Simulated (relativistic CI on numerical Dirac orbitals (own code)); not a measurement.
## Calculated levels, Fr⁸⁰⁺

Method of calculation: Dirac-Coulomb-Breit CI, separate exchange-only KLI orbitals for each configuration, model QED (radiative potential, 1s self-energy scaled to tabulated hydrogen-like ionisation energies), unscaled Slater integrals (own radial code, finite nucleus).

Configurations in the expansion (outside the closed core 1s2): 2s2 2p3, 2s 2p4, 2p5, 2s2 2p2 3s, 2p4 3s, 2s2 2p2 3p, 2p4 3p, 2s2 2p2 3d, 2p4 3d, 2s 2p3 3s, 2s 2p3 3p, 2s 2p3 3d, 2s2 2p2 4s, 2s2 2p2 4p, 2s2 2p2 4d, 2s2 2p2 4f, 2s2 2p 3s2, 2s2 2p 3s 3p, 2s2 2p 3s 3d, 2s2 2p2 5s, 2s2 2p 3p2, 2s2 2p2 5p, 2s 2p3 4s, 2s2 2p2 5d, 2s2 2p2 5f, 2s2 2p2 5g, 2s 2p3 4p, 2s2 2p 3p 3d, 2s 2p3 4d, 2s 2p3 4f, 2s 2p2 3s2, 2s2 2p 3d2, 2s 2p2 3s 3p, 2s 2p2 3s 3d, 2s 2p2 3p2, 2s 2p2 3p 3d. Levels of other configurations are missing.

The lowest level is 2s2 2p3 2P°_3/2, with 49 % of that term; Hund's rules for 2s2 2p3 give 4S° with J = 3/2, of which the calculation keeps J, while another term leads.

```tsv
No.	Configuration	Term	J	E (10³ cm⁻¹)	%	Lifetime (s)
1	2s2 2p3	2P°	3/2	0	49	
2	2s2 2p3	4S°	3/2	24187	56	4.19e-12
3	2s2 2p3	2D°	5/2	24367	100	2.37e-11
4	2s2 2p3	2P°	1/2	24935	100	7.80e-12
5	2s 2p4(3P)	4P	5/2	27858	69	6.42e-14
6	2s 2p4(1S)	2S	1/2	28950	66	1.86e-14
7	2s 2p4(3P)	2P	3/2	28961	53	9.75e-15
8	2s2 2p3	2P°	3/2	49204	50	1.31e-12
9	2s 2p4(3P)	4P	3/2	52350	86	1.98e-14
10	2s 2p4(1D)	2D	5/2	52704	69	1.99e-14
11	2s 2p4(3P)	2P	1/2	53428	66	8.12e-15
12	2s 2p4(1D)	2D	3/2	53471	56	8.21e-15
13	2p5	2P°	3/2	57526	99	6.64e-15
14	2s 2p4(3P)	4P	1/2	77839	42	9.58e-15
15	2p5	2P°	1/2	82033	100	4.93e-15
16	2p2(3P) 3s	4P	1/2	97807	45	1.86e-15
17	2p2(1S) 3p	2P°	1/2	98921	47	1.29e-13
18	2p2(1S) 3p	2P°	3/2	106191	36	8.23e-14
19	2p2(1S) 3d	2D	3/2	107056	43	1.96e-15
20	2p2(1S) 3d	2D	5/2	108894	37	3.45e-16
21	2p2(3P) 3s	4P	3/2	122198	88	3.02e-15
22	2p2(3P) 3s	2P	1/2	122302	67	1.36e-15
23	2p2(1D) 3s	2D	5/2	122351	66	2.68e-15
24	2p2(1D) 3s	2D	3/2	122426	64	1.44e-15
25	2p2(3P) 3p	4P°	1/2	123289	49	2.03e-13
26	2p2(3P) 3p	4D°	3/2	123337	54	1.72e-13
27	2p2(1D) 3p	2F°	5/2	123435	51	1.37e-13
28	2p2(1D) 3p	2P°	3/2	123921	43	8.70e-14
29	2s 2p3(2P°)<3P°> 3s	4P°	5/2	125466	49	3.68e-15
30	2s 2p3(2P°)<3P°> 3s	2P°	3/2	125771	36	1.58e-15
```

Energies count from the lowest computed level; ° marks odd parity; lifetimes are radiative, by E1, M1, E2, M2 decay to levels of this space only. Percentages are summed over parent terms; the parents shown are those of the largest component, closed shells are left out there, and <> holds an intermediate term.

The mean weight of the leading LS term, summed over parents, in these 30 levels is 61 %, and that of the leading jj configuration (from the same eigenvectors) 100 %, so jj coupling describes them better and the LS labels are nominal.

At this charge energies of transitions that change n are usually good to better than 1 %, and those within a shell (Δn = 0) to a few per cent.

LS names give the leading component of a level, which can be under half, so a name can repeat, a term be missing and a line seem to break the LS rules.

Time and hardware: the calculation behind this took 2.7 s of wall time on one thread (processor not recorded).
